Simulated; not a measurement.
A short molecular-dynamics run on Ga(S2COMe)3 (C₆H₉GaO₃S₆).

```yaml
crystal:
  periodic: [false, false, false]
  atoms:
    - {symbol: Ga, position_ang: [-0.373832, -0.360779, 0.352583]}
    - {symbol: S, position_ang: [-0.403749, -0.018522, 2.749198]}
    - {symbol: C, position_ang: [1.262396, 0.274349, 2.520233]}
    - {symbol: O, position_ang: [1.962203, 0.558998, 3.604968]}
    - {symbol: C, position_ang: [3.365681, 0.803586, 3.488161]}
    - {symbol: S, position_ang: [1.960571, 0.197914, 0.964817]}
    - {symbol: H, position_ang: [3.715530, 1.011777, 4.505837]}
    - {symbol: H, position_ang: [3.873554, -0.081698, 3.076090]}
    - {symbol: H, position_ang: [3.548716, 1.666707, 2.829933]}
    - {symbol: S, position_ang: [-2.768502, -0.349615, -0.001548]}
    - {symbol: C, position_ang: [-2.507764, 1.310097, -0.304747]}
    - {symbol: O, position_ang: [-3.578956, 2.028981, -0.592875]}
    - {symbol: C, position_ang: [-3.435806, 3.429211, -0.842323]}
    - {symbol: S, position_ang: [-0.939128, 1.978506, -0.232584]}
    - {symbol: H, position_ang: [-4.447243, 3.798147, -1.047935]}
    - {symbol: H, position_ang: [-3.010720, 3.931644, 0.039904]}
    - {symbol: H, position_ang: [-2.777340, 3.596837, -1.708377]}
    - {symbol: S, position_ang: [-0.060538, -2.760796, 0.376940]}
    - {symbol: C, position_ang: [0.269785, -2.527185, -1.281573]}
    - {symbol: O, position_ang: [0.559173, -3.611498, -1.980018]}
    - {symbol: C, position_ang: [0.837938, -3.491004, -3.376807]}
    - {symbol: S, position_ang: [0.223009, -0.967840, -1.973683]}
    - {symbol: H, position_ang: [1.044891, -4.509115, -3.726157]}
    - {symbol: H, position_ang: [-0.031162, -3.068505, -3.903690]}
    - {symbol: H, position_ang: [1.711284, -2.840207, -3.536376]}
basis:
  gaussian: {orbitals: def2-SVP}
magnetization: {spin_polarized: true, initial_magnetization: 0}
hamiltonian: {xc: {name: r2SCAN}}
md: {timestep: 0.5 fs, n_steps: 15, ensemble: nvt_langevin, temperature: 1500, initial_velocities: maxwell_boltzmann, friction: 0.01, seed: 164}
scf: {omitted_lower_state_checks: [starts]}
```

```sh
$ dft run in.yaml --threads 2 --pin off --events-out ev --progress --plain --max-ram 20480MiB --backend cuda --devices 0, --max-vram 18GiB
```

```
step  time (fs)  potential energy (eV)  kinetic (eV)  T (K)
   0        0.0           -129856.1502        4.6534   1440
   1        0.5           -129856.0912        4.5109   1396
   2        1.0           -129855.9267        4.3418   1344
   3        1.5           -129855.6790        4.3107   1334
   4        2.0           -129855.3864        4.0735   1261
   5        2.5           -129855.0987        3.6786   1138
   6        3.0           -129854.8543        3.4259   1060
   7        3.5           -129854.6580        3.3438   1035
   8        4.0           -129854.4818        3.2208    997
   9        4.5           -129854.3093        3.0955    958
  10        5.0           -129854.1418        3.0440    942
  11        5.5           -129853.9852        2.8127    870
  12        6.0           -129853.8501        2.6813    830
  13        6.5           -129853.7340        2.5335    784
  14        7.0           -129853.6391        2.5749    797
  15        7.5           -129853.5918        2.5079    776
```

Velocities are drawn at the set temperature; a run this short doesn't reach equilibrium. Under Langevin dynamics the printed temperature counts 3N degrees of freedom, so it starts below the set value.

Frames (Å, forces in eV/Å):

```xyz
25
time=0.0 fs
Ga   -0.374   -0.361    0.353   -0.004   -0.004    0.004
S    -0.404   -0.019    2.749    0.001    0.001    0.013
C     1.262    0.274    2.520    0.005    0.000    0.002
O     1.962    0.559    3.605   -0.001    0.000    0.006
C     3.366    0.804    3.488    0.007    0.004    0.004
S     1.961    0.198    0.965    0.008    0.002    0.003
H     3.716    1.012    4.506    0.001    0.001    0.002
H     3.874   -0.082    3.076    0.002   -0.001   -0.001
H     3.549    1.667    2.830    0.001    0.000    0.000
S    -2.769   -0.350   -0.002   -0.012    0.001   -0.001
C    -2.508    1.310   -0.305   -0.001    0.003    0.000
O    -3.579    2.029   -0.593   -0.005   -0.001    0.000
C    -3.436    3.429   -0.842   -0.004    0.006   -0.005
S    -0.939    1.979   -0.233   -0.003    0.008   -0.002
H    -4.447    3.798   -1.048   -0.002    0.000   -0.002
H    -3.011    3.932    0.040    0.001    0.001    0.000
H    -2.777    3.597   -1.708    0.000    0.001    0.000
S    -0.061   -2.761    0.377    0.001   -0.012   -0.001
C     0.270   -2.527   -1.282    0.000   -0.001   -0.004
O     0.559   -3.611   -1.980    0.000   -0.005    0.001
C     0.838   -3.491   -3.377    0.003   -0.004   -0.006
S     0.223   -0.968   -1.974    0.002   -0.003   -0.008
H     1.045   -4.509   -3.726    0.001   -0.001   -0.001
H    -0.031   -3.069   -3.904   -0.001    0.002   -0.001
H     1.711   -2.840   -3.536    0.000    0.000   -0.001
25
time=0.5 fs
Ga   -0.373   -0.361    0.352   -0.025   -0.041   -0.018
S    -0.401   -0.022    2.745   -0.190   -0.027    0.141
C     1.256    0.272    2.523    0.382    0.106   -0.049
O     1.967    0.560    3.606   -0.420   -0.070   -0.099
C     3.356    0.805    3.485    0.264    0.894    0.034
S     1.958    0.205    0.964   -0.027   -0.010    0.075
H     3.724    1.021    4.498   -0.083    0.010   -0.080
H     3.869   -0.051    3.076    0.300   -0.759   -0.230
H     3.566    1.657    2.802   -0.214   -0.129    0.273
S    -2.766   -0.351   -0.004    0.017    0.192   -0.033
C    -2.508    1.319   -0.308   -0.023   -0.500    0.094
O    -3.583    2.028   -0.596    0.167    0.000   -0.153
C    -3.432    3.423   -0.843   -0.420    0.504    1.211
S    -0.942    1.979   -0.228    0.072    0.111   -0.025
H    -4.453    3.789   -1.003    0.054    0.066   -0.115
H    -3.002    3.922    0.064   -0.184   -0.257   -0.502
H    -2.794    3.635   -1.694    0.316   -0.091   -0.488
S    -0.057   -2.760    0.374   -0.035   -0.007    0.056
C     0.267   -2.528   -1.286    0.017   -0.011    0.292
O     0.560   -3.613   -1.974    0.103    0.043   -0.090
C     0.842   -3.491   -3.370   -0.694    0.100   -0.146
S     0.223   -0.972   -1.971   -0.003    0.143   -0.150
H     1.061   -4.512   -3.692   -0.079   -0.085   -0.231
H    -0.043   -3.048   -3.890    0.410   -0.376    0.143
H     1.700   -2.841   -3.550    0.297    0.192    0.088
25
time=1.5 fs
Ga   -0.373   -0.362    0.350   -0.050   -0.107   -0.062
S    -0.394   -0.029    2.737   -0.676   -0.103    0.418
C     1.243    0.266    2.528    1.242    0.342   -0.157
O     1.977    0.562    3.609   -1.358   -0.227   -0.286
C     3.337    0.808    3.479    0.742    2.569    0.185
S     1.952    0.218    0.961   -0.094   -0.037    0.208
H     3.742    1.043    4.478   -0.246    0.010   -0.150
H     3.861    0.007    3.074    1.013   -2.330   -0.742
H     3.599    1.634    2.754   -0.642   -0.195    0.667
S    -2.761   -0.353   -0.010    0.042    0.542   -0.099
C    -2.511    1.338   -0.317    0.078   -1.492    0.322
O    -3.589    2.029   -0.600    0.416   -0.015   -0.486
C    -3.423    3.411   -0.844   -1.493    1.348    3.212
S    -0.947    1.979   -0.218    0.180    0.303   -0.077
H    -4.465    3.775   -0.915    0.348    0.118   -0.336
H    -2.988    3.903    0.101   -0.379   -0.588   -1.156
H    -2.824    3.712   -1.664    0.845   -0.179   -1.386
S    -0.049   -2.759    0.368   -0.113    0.004    0.191
C     0.261   -2.529   -1.295    0.049   -0.071    0.857
O     0.561   -3.618   -1.964    0.289    0.182   -0.260
C     0.849   -3.493   -3.356   -1.628    0.136   -0.402
S     0.221   -0.980   -1.964   -0.006    0.428   -0.449
H     1.091   -4.522   -3.628   -0.231   -0.050   -0.594
H    -0.060   -3.011   -3.863    0.986   -0.997    0.307
H     1.680   -2.838   -3.578    0.687    0.412    0.272
25
time=2.5 fs
Ga   -0.373   -0.363    0.349   -0.057   -0.182   -0.094
S    -0.386   -0.036    2.727   -1.252   -0.199    0.701
C     1.231    0.260    2.533    2.093    0.573   -0.304
O     1.984    0.563    3.611   -2.312   -0.399   -0.418
C     3.318    0.812    3.474    1.503    3.465    0.120
S     1.946    0.232    0.959   -0.140   -0.065    0.315
H     3.755    1.064    4.457   -0.358    0.016   -0.152
H     3.858    0.048    3.064    1.424   -3.254   -0.975
H     3.625    1.607    2.710   -1.010   -0.098    0.935
S    -2.756   -0.356   -0.015    0.049    0.823   -0.155
C    -2.512    1.353   -0.325    0.083   -2.326    0.508
O    -3.596    2.029   -0.605    0.668   -0.081   -0.778
C    -3.418    3.401   -0.843   -2.265    2.093    4.196
S    -0.951    1.978   -0.209    0.308    0.499   -0.123
H    -4.476    3.766   -0.831    0.716    0.105   -0.563
H    -2.976    3.882    0.124   -0.402   -0.720   -1.418
H    -2.849    3.788   -1.644    0.905   -0.338   -1.670
S    -0.039   -2.758    0.364   -0.185    0.028    0.273
C     0.255   -2.529   -1.305    0.056   -0.138    1.511
O     0.562   -3.619   -1.954    0.491    0.240   -0.414
C     0.857   -3.496   -3.343   -2.054    0.159   -0.572
S     0.218   -0.987   -1.956   -0.009    0.764   -0.778
H     1.117   -4.534   -3.566   -0.368    0.002   -0.916
H    -0.069   -2.980   -3.832    1.272   -1.438    0.288
H     1.671   -2.838   -3.609    0.843    0.471    0.482
25
time=3.5 fs
Ga   -0.373   -0.365    0.348   -0.083   -0.242   -0.107
S    -0.378   -0.044    2.718   -1.752   -0.287    0.958
C     1.223    0.255    2.537    2.718    0.762   -0.407
O     1.992    0.562    3.614   -3.208   -0.560   -0.534
C     3.302    0.818    3.468    2.994    2.779   -0.665
S     1.939    0.245    0.959   -0.119   -0.090    0.342
H     3.756    1.082    4.434   -0.320    0.070   -0.004
H     3.871    0.055    3.044    0.908   -2.707   -0.471
H     3.644    1.576    2.671   -1.290    0.083    1.077
S    -2.752   -0.359   -0.022    0.061    1.041   -0.189
C    -2.512    1.367   -0.331    0.008   -3.032    0.624
O    -3.603    2.027   -0.610    0.895   -0.190   -1.005
C    -3.416    3.392   -0.839   -2.233    2.884    4.086
S    -0.955    1.978   -0.200    0.445    0.682   -0.152
H    -4.477    3.755   -0.755    0.772    0.179   -0.748
H    -2.964    3.853    0.133   -0.335   -0.691   -1.408
H    -2.870    3.861   -1.639    0.470   -0.801   -1.207
S    -0.029   -2.757    0.360   -0.249    0.034    0.320
C     0.249   -2.530   -1.315    0.061   -0.215    2.195
O     0.563   -3.621   -1.945    0.649    0.283   -0.525
C     0.863   -3.496   -3.329   -1.794   -0.015   -0.851
S     0.216   -0.994   -1.947   -0.009    1.120   -1.130
H     1.131   -4.548   -3.516   -0.470    0.241   -1.132
H    -0.062   -2.966   -3.805    1.186   -1.599    0.160
H     1.671   -2.835   -3.644    0.694    0.268    0.776
25
time=4.5 fs
Ga   -0.372   -0.366    0.346   -0.120   -0.288   -0.109
S    -0.372   -0.051    2.708   -2.132   -0.363    1.173
C     1.220    0.250    2.539    3.114    0.918   -0.427
O     1.999    0.559    3.617   -4.054   -0.735   -0.660
C     3.288    0.826    3.461    4.559    1.286   -1.777
S     1.932    0.258    0.958   -0.048   -0.110    0.318
H     3.745    1.095    4.411   -0.107    0.208    0.324
H     3.889    0.033    3.022   -0.017   -1.450    0.322
H     3.645    1.545    2.637   -1.390    0.307    1.083
S    -2.747   -0.360   -0.029    0.067    1.187   -0.211
C    -2.510    1.380   -0.337   -0.101   -3.630    0.707
O    -3.608    2.024   -0.614    1.023   -0.273   -1.220
C    -3.416    3.385   -0.831   -1.969    3.606    3.480
S    -0.959    1.978   -0.192    0.613    0.854   -0.172
H    -4.473    3.747   -0.683    0.769    0.257   -0.888
H    -2.945    3.812    0.133   -0.202   -0.496   -1.220
H    -2.887    3.926   -1.645   -0.098   -1.418   -0.472
S    -0.019   -2.756    0.357   -0.315    0.012    0.388
C     0.243   -2.532   -1.325    0.075   -0.222    2.815
O     0.566   -3.622   -1.938    0.760    0.260   -0.537
C     0.867   -3.495   -3.315   -1.036   -0.124   -1.105
S     0.214   -0.999   -1.936   -0.009    1.438   -1.462
H     1.139   -4.553   -3.478   -0.492    0.325   -1.314
H    -0.042   -2.969   -3.774    0.740   -1.478   -0.137
H     1.677   -2.827   -3.672    0.372   -0.069    1.103
25
time=5.5 fs
Ga   -0.371   -0.367    0.344   -0.155   -0.330   -0.099
S    -0.367   -0.060    2.700   -2.410   -0.423    1.340
C     1.218    0.246    2.541    3.330    1.028   -0.446
O     2.002    0.554    3.620   -4.492   -0.852   -0.749
C     3.279    0.835    3.452    5.361   -0.383   -2.343
S     1.926    0.271    0.958    0.029   -0.124    0.278
H     3.732    1.104    4.391    0.148    0.355    0.652
H     3.908   -0.007    3.006   -0.791   -0.232    0.942
H     3.628    1.512    2.619   -1.249    0.704    0.734
S    -2.742   -0.362   -0.036    0.067    1.313   -0.225
C    -2.509    1.392   -0.341   -0.205   -4.160    0.747
O    -3.613    2.022   -0.619    1.085   -0.375   -1.411
C    -3.419    3.382   -0.821   -1.692    3.900    2.674
S    -0.962    1.978   -0.185    0.772    1.015   -0.182
H    -4.465    3.730   -0.613    0.572    0.466   -0.965
H    -2.923    3.760    0.121    0.046   -0.125   -0.742
H    -2.907    3.981   -1.650   -0.535   -1.931    0.106
S    -0.009   -2.753    0.355   -0.381   -0.019    0.464
C     0.237   -2.535   -1.332    0.068   -0.124    3.399
O     0.571   -3.621   -1.929    0.867    0.082   -0.653
C     0.871   -3.494   -3.304   -0.027   -0.253   -1.008
S     0.213   -1.004   -1.926   -0.014    1.737   -1.762
H     1.145   -4.549   -3.449   -0.445    0.165   -1.481
H    -0.016   -2.987   -3.741   -0.042   -1.104   -0.604
H     1.686   -2.818   -3.687    0.093   -0.329    1.334
25
time=6.5 fs
Ga   -0.370   -0.368    0.342   -0.180   -0.354   -0.095
S    -0.362   -0.070    2.691   -2.543   -0.456    1.478
C     1.219    0.244    2.543    3.374    1.079   -0.448
O     2.004    0.550    3.624   -4.545   -0.880   -0.855
C     3.277    0.844    3.440    5.350   -1.751   -1.753
S     1.920    0.284    0.958    0.114   -0.127    0.245
H     3.721    1.116    4.384    0.229    0.394    0.547
H     3.918   -0.048    3.005   -1.139    0.579    1.194
H     3.599    1.484    2.612   -0.905    1.243    0.055
S    -2.737   -0.363   -0.042    0.046    1.378   -0.221
C    -2.510    1.400   -0.343   -0.184   -4.505    0.745
O    -3.616    2.018   -0.625    1.023   -0.390   -1.541
C    -3.423    3.383   -0.809   -1.491    3.656    1.478
S    -0.963    1.978   -0.180    0.831    1.106   -0.184
H    -4.446    3.718   -0.548    0.150    0.718   -0.973
H    -2.902    3.709    0.093    0.582    0.380    0.160
H    -2.924    4.013   -1.660   -0.852   -2.231    0.538
S     0.001   -2.752    0.353   -0.449   -0.058    0.562
C     0.232   -2.538   -1.337    0.057    0.070    3.864
O     0.576   -3.618   -1.922    0.928   -0.286   -0.738
C     0.875   -3.494   -3.291    1.328   -0.633   -0.783
S     0.211   -1.009   -1.917   -0.024    1.996   -2.014
H     1.150   -4.545   -3.437   -0.390    0.061   -1.502
H     0.017   -3.016   -3.717   -1.181   -0.478   -1.204
H     1.697   -2.812   -3.682   -0.128   -0.511    1.446
25
time=7.5 fs
Ga   -0.370   -0.369    0.341   -0.185   -0.354   -0.093
S    -0.359   -0.080    2.683   -2.550   -0.462    1.588
C     1.222    0.246    2.546    3.250    1.042   -0.459
O     2.006    0.544    3.630   -4.492   -0.834   -0.958
C     3.278    0.853    3.427    5.024   -2.857   -0.541
S     1.914    0.296    0.958    0.201   -0.118    0.227
H     3.713    1.129    4.384    0.209    0.390    0.182
H     3.913   -0.084    3.018   -1.200    1.123    1.203
H     3.563    1.463    2.602   -0.498    1.796   -0.736
S    -2.733   -0.364   -0.049    0.018    1.408   -0.212
C    -2.510    1.404   -0.343   -0.240   -4.579    0.678
O    -3.619    2.016   -0.631    0.991   -0.364   -1.584
C    -3.428    3.388   -0.797   -1.153    3.074    0.529
S    -0.963    1.980   -0.174    0.818    1.123   -0.185
H    -4.424    3.713   -0.492   -0.360    0.955   -0.851
H    -2.870    3.661    0.071    1.023    0.785    0.804
H    -2.945    4.022   -1.672   -1.015   -2.288    0.821
S     0.009   -2.750    0.352   -0.526   -0.121    0.743
C     0.224   -2.543   -1.338    0.072    0.350    4.111
O     0.581   -3.614   -1.915    0.971   -0.790   -0.789
C     0.880   -3.496   -3.277    2.338   -1.239   -0.633
S     0.210   -1.014   -1.908   -0.043    2.190   -2.203
H     1.150   -4.551   -3.439   -0.364    0.245   -1.347
H     0.041   -3.048   -3.700   -2.068    0.080   -1.692
H     1.709   -2.814   -3.658   -0.220   -0.556    1.400
```

Hardware: 2 threads of AMD EPYC 7R13 on a shared host and a share (18 GiB) of an NVIDIA H100 80GB HBM3. Wall time 80 s, peak host memory 1.2 GiB.
